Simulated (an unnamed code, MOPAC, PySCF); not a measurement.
Gas-phase reaction in SMILES: N=C=O -> C(=O)=[N] + H atom (the H-N bond breaks)

Wanted: bond dissociation energy (enthalpy at 298 K), in kcal/mol. Terms: dispersion terms only where a functional's name holds one; non-relativistic; valence correlation only; no spin-orbit coupling; UHF or UKS for open shells; 6-31G* and kin with 6d, 5d where marked. CBS marks a two-point X^-3 extrapolation of the correlation energy; Hartree-Fock from the larger set. First-principles rows: single points at B3LYP-D3(BJ) geometries (unnamed code), with unscaled harmonic terms from B3LYP/6-31G* at its own minima. Semi-empirical rows: MOPAC heats of formation at their own minima for 298 K.

```tsv
species	coefficient	E at M06-2X/6-31G* (5d) (PySCF), Eh	E at wB97X-V/def2-TZVPD (unnamed code), Eh	H(298 K) - E, kcal/mol	heat of formation at PM6 (MOPAC), kcal/mol
N=C=O	-1	-168.60593	-168.69792	15.99	-21.01
[N]=C=O	+1	-167.92836	-168.01442	8.54	36.98
H atom	+1	-0.49667	-0.50049	1.48	52.10
```

Coupled cluster (unnamed code) is a level with limits of its own, used here on species with T1 under 0.025 (0.045 for open shells) and stable references: CCSD(T)/CBS(cc-pVTZ,cc-pVQZ). Value to compare with, CCSD(T)/CBS(cc-pVTZ,cc-pVQZ) (unnamed code): 111.3 kcal/mol. 1 Eh = 627.5095 kcal/mol.

Problem. Work the quantity out at each level, and compare with CCSD(T)/CBS(cc-pVTZ,cc-pVQZ) (unnamed code).

Solution. 
- M06-2X/6-31G* (5d): the sum of coefficient times E is 0.18090 Eh, or 113.52 kcal/mol; the thermal terms add -5.97. Result: 107.5 kcal/mol. Its difference against CCSD(T)/CBS(cc-pVTZ,cc-pVQZ) (unnamed code) is -3.8 kcal/mol.
- wB97X-V/def2-TZVPD: the sum of coefficient times E is 0.18301 Eh, or 114.84 kcal/mol; the thermal terms add -5.97. Result: 108.9 kcal/mol. Its difference against CCSD(T)/CBS(cc-pVTZ,cc-pVQZ) (unnamed code) is -2.4 kcal/mol.
- PM6: the sum of coefficient times heat of formation is 110.09 kcal/mol; it needs no thermal term. Its difference against CCSD(T)/CBS(cc-pVTZ,cc-pVQZ) (unnamed code) is -1.2 kcal/mol.
